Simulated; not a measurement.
Basis sets compared for the cluster Ge2C4. Charge 0, multiplicity 1. Geometry r2SCAN-D4/def2-SVP. The program on 4 threads of Arm Neoverse V2 on a shared host; times are rough, and most runs start from earlier orbitals.

```xyz
6

Ge   -0.6603   -0.1042   -1.7545
Ge    0.6625    0.1069    1.7559
C    -0.8108    1.0302    0.8179
C     1.4926   -0.4075    0.0391
C     0.8115   -1.0327   -0.8193
C    -1.4955    0.4073   -0.0392
```

The 6-31G sets use Cartesian d functions. B3LYP takes the VWN-RPA correlation. The restricted singlet is unstable towards broken spin symmetry in Hartree–Fock (as tested in another run); at PBE-D4/def2-SVP, PBE-D4/def2-TZVP, PBE-D4/def2-TZVPD, B3LYP-D4/6-31G and others this wasn't settled. The structure comes from a short search, and lower isomers may exist.

Binding counts from free atoms (Ge triplet, C triplet) in the same basis, without a counterpoise term.

| level | functions | energy (Eh) | HOMO (eV) | LUMO (eV) | binding per atom (eV) | wall time |
| --- | --- | --- | --- | --- | --- | --- |
| PBE-D4/def2-SVP | 120 | -4304.7825 | -6.36 | -3.81 | 4.97 | 1.2 s |
| PBE-D4/def2-TZVP | 220 | -4305.4775 | -6.37 | -3.81 | 4.94 | 2.7 s |
| B3LYP-D4/6-31G | 94 | -4305.5883 | -7.12 | -3.30 | 4.44 | 1.4 s |
| B3LYP-D4/def2-TZVP (with forces) | 220 | -4306.3846 | -7.28 | -3.29 | 4.61 | 6.5 s |
| PBE0-D4/def2-SVP | 120 | -4304.8707 | -7.47 | -3.13 | 4.71 | 2 s |
| PBE0-D4/def2-TZVP | 220 | -4305.5655 | -7.45 | -3.10 | 4.69 | 6 s |

(1) Estimate the rows for PBE-D4/def2-TZVPD, B3LYP-D4/def2-TZVPD, PBE0-D4/def2-TZVPD.

## Answers

(1) 
```
              level  functions  energy (Eh)  HOMO (eV)  LUMO (eV)  binding per atom (eV)  wall time
  PBE-D4/def2-TZVPD        256   -4305.4787      -6.39      -3.83                   4.95      3.9 s
B3LYP-D4/def2-TZVPD        256   -4306.3858      -7.29      -3.31                   4.61        7 s
 PBE0-D4/def2-TZVPD        256   -4305.5667      -7.46      -3.11                   4.69      6.5 s
```
